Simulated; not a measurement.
All-electron atom: Pb in [Xe] 4f14 5d10 6p2 7p2 (not the ground configuration).

All-electron calculation, scalar-relativistic Kohn-Sham, B86b exchange with PBE correlation, spin-polarised, spherical densities, finite nucleus; open shells are filled with parallel spins first (spin-orbit coupling, left out, can overturn this in heavy ions); Fermi nuclear charge, rms radius 5.5012 fm. Program: a radial shooting solver on a logarithmic mesh with Libxc functionals.

Energy parts (eV):
| part | energy |
|---|---|
| total | -568075.06 |
| kinetic | 641608.06 |
| electron-nucleus | -1416965.35 |
| Hartree | 217823.25 |
| exchange-correlation | -10541.02 |

Orbitals (lengths in bohr, moments of r in powers of bohr):
orbital  occ.  eigenvalue (eV)      <r>      <r^2>       <r^4>
1s up       1        -88092.98  0.01606  0.0003574   3.537e-07
1s down     1        -88092.94  0.01606  0.0003574   3.537e-07
2s up       1        -15767.43  0.06761   0.005422  0.00005103
2s down     1        -15767.42  0.06761   0.005422  0.00005103
2p up       3        -13532.13  0.06143   0.004617  0.00004234
2p down     3        -13532.11  0.06143   0.004617  0.00004234
3s up       1        -3794.162   0.1746    0.03486    0.001830
3s down     1        -3794.143   0.1746    0.03486    0.001830
3p up       3        -3152.812   0.1765    0.03611    0.002042
3p down     3        -3152.790   0.1765    0.03611    0.002042
3d up       5        -2497.075   0.1599    0.02992    0.001568
3d down     5        -2497.056   0.1599    0.02992    0.001568
4s up       1        -868.2001   0.3843     0.1666     0.03996
4s down     1        -868.1670   0.3843     0.1666     0.03996
4p up       3        -657.9081   0.4099     0.1909     0.05368
4p down     3        -657.8723   0.4099     0.1909     0.05368
4d up       5        -414.0052   0.4309     0.2143     0.07222
4d down     5        -413.9642   0.4309     0.2143     0.07220
5s up       1        -155.8981   0.8537     0.8164      0.9582
5s down     1        -155.7946   0.8536     0.8161      0.9565
4f up       7        -144.7598   0.4538     0.2467      0.1190
4f down     7        -144.7116   0.4538     0.2466      0.1189
5p up       3         -97.6875   0.9764      1.075       1.718
5p down     3         -97.5674   0.9753      1.072       1.702
5d up       5         -32.8064    1.288      1.920       6.225
5d down     5         -32.4065    1.274      1.875       5.863
6p up       2         -11.4928    2.731      8.420       109.3
6p down     0          -9.6735    2.729      8.411       108.1
7p up       2          -2.0636    7.236      58.03        4765

The highest occupied level is 7p up at -2.064 eV. The configuration is held as typed, so some empty levels lie below it. Summed over all electrons, <r^2> = 167.6 bohr^2, which gives a Langevin (diamagnetic) susceptibility term of -133 x 10^-6 cm^3/mol. The spin density at the nucleus is 0.3695 e/bohr^3 (1s -0.6923, 2s 0.3095, 3s 0.2713, 4s 0.0819, 5s 0.3990). Spin moment in Bohr magnetons: 4.

Timing: the run behind this needed 0.33 s of wall time on one thread (processor not recorded).
